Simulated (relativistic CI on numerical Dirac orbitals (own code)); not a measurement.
Lr4+ (5f13) in a crystal field

Calculated by Dirac-Coulomb-Breit CI, KLI orbitals optimised for each configuration, model QED, valence Slater integrals scaled by 0.75, one configuration in a parametric crystal field (own radial code).

Field parameters in Wybourne normalisation; cubic f-shell fields have B⁴₄ = √(5/14) B⁴₀ and B⁶₄ = −√(7/2) B⁶₀. The field is a parameter set, without covalency.

S is read from ⟨S²⟩ = S(S + 1).

Powder χT (cm³ K mol⁻¹) by Van Vleck's formula, with temperature-independent terms:

| Field | 2 K | 5 K | 10 K | 20 K | 50 K | 100 K | 200 K | 300 K |
| --- | --- | --- | --- | --- | --- | --- | --- | --- |
| C2v, B20 = 1990, B22 = 980, B40 = 690, B42 = 1220, B44 = -1860, B60 = -510, B62 = -110, B64 = 50, B66 = -1510 cm⁻¹ | 1.63 | 1.64 | 1.65 | 1.67 | 1.73 | 1.82 | 2 | 2.14 |
| D3d, B20 = 2220, B40 = -3020, B43 = -2820, B60 = -130, B63 = -770, B66 = -1930 cm⁻¹ | 0.551 | 0.571 | 0.603 | 0.668 | 0.864 | 1.18 | 1.66 | 1.95 |
| D3d, B20 = 180, B40 = 3440, B43 = -4010, B60 = 160, B63 = 730, B66 = 1220 cm⁻¹ | 1.14 | 1.14 | 1.15 | 1.16 | 1.2 | 1.27 | 1.4 | 1.53 |
| D3h, B20 = 1460, B40 = -3120, B60 = -1780, B66 = 1960 cm⁻¹ | 0.399 | 0.447 | 0.526 | 0.685 | 1.11 | 1.52 | 1.87 | 2.06 |
| D4h, B20 = 7130, B40 = -2930, B44 = -3730, B60 = -810, B64 = -3170 cm⁻¹ | 0.808 | 0.818 | 0.834 | 0.867 | 0.965 | 1.13 | 1.43 | 1.67 |
| Oh, B40 = -2800, B60 = -2920 cm⁻¹ | 0.909 | 0.923 | 0.948 | 0.997 | 1.14 | 1.38 | 1.69 | 1.87 |

(1) For Oh, B40 = -2800, B60 = -2920 cm⁻¹: what effective moment follows at 300 K?

Results:

(1) μ_eff = √(8χT) = 3.87 μB. The LS value g√(J(J + 1)) of the free ion's 2F°_7/2 level is 4.54 μB.
